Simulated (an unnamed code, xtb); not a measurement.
**CBClGe: where a starting geometry ends**

The starting geometry of this gas-phase singlet has its atoms placed at random.

```xyz
4

C     0.9362   -0.3200   -0.8052
B    -0.2826    1.0754    0.4716
Cl    1.5491   -0.2102    0.6007
Ge   -1.6383   -0.2662    0.4077
```

Question: One run relaxed it with r2SCAN-D4/def2-SVP. What is a likely outcome?

Answer: It ends as a structure with Cl3 bridging B2 and C1, given below by its coordinates. Distances that change by over a tenth: C1–Cl3 (1.54 → 1.83 Å). Contacts that close: C1–B2 (2.25 → 1.52 Å), C1–Ge4 (2.85 → 1.91 Å), B2–Cl3 (2.24 → 1.87 Å).

The energy falls by 4.76 eV over 10 steps:

```json
{"step": "1", "E − E(last) (eV)": "4.762"}
{"step": "2", "E − E(last) (eV)": "3.144"}
{"step": "3", "E − E(last) (eV)": "1.744"}
{"step": "4", "E − E(last) (eV)": "0.790"}
{"step": "5", "E − E(last) (eV)": "0.334"}
{"step": "6", "E − E(last) (eV)": "0.249"}
{"step": "7", "E − E(last) (eV)": "0.062"}
{"step": "8", "E − E(last) (eV)": "0.006"}
{"step": "9", "E − E(last) (eV)": "0.000"}
{"step": "10", "E − E(last) (eV)": "0.000"}
```

Final geometry (Å):

```json
{"atom": "C", "x (Å)": "0.2674", "y (Å)": "-0.4875", "z (Å)": "-0.2870"}
{"atom": "B", "x (Å)": "0.0537", "y (Å)": "0.6758", "z (Å)": "0.6694"}
{"atom": "Cl", "x (Å)": "1.8346", "y (Å)": "0.1679", "z (Å)": "0.3955"}
{"atom": "Ge", "x (Å)": "-1.5912", "y (Å)": "-0.0771", "z (Å)": "-0.1032"}
```

From the same start GFN2-xTB reaches the same bonding as this run.

From so rough a start the end depends on the optimiser's path, so another program may land elsewhere. The end wasn't checked by frequencies. Run with the unnamed code, 62 s on 1 thread of AMD EPYC (Zen 3), on a shared host.
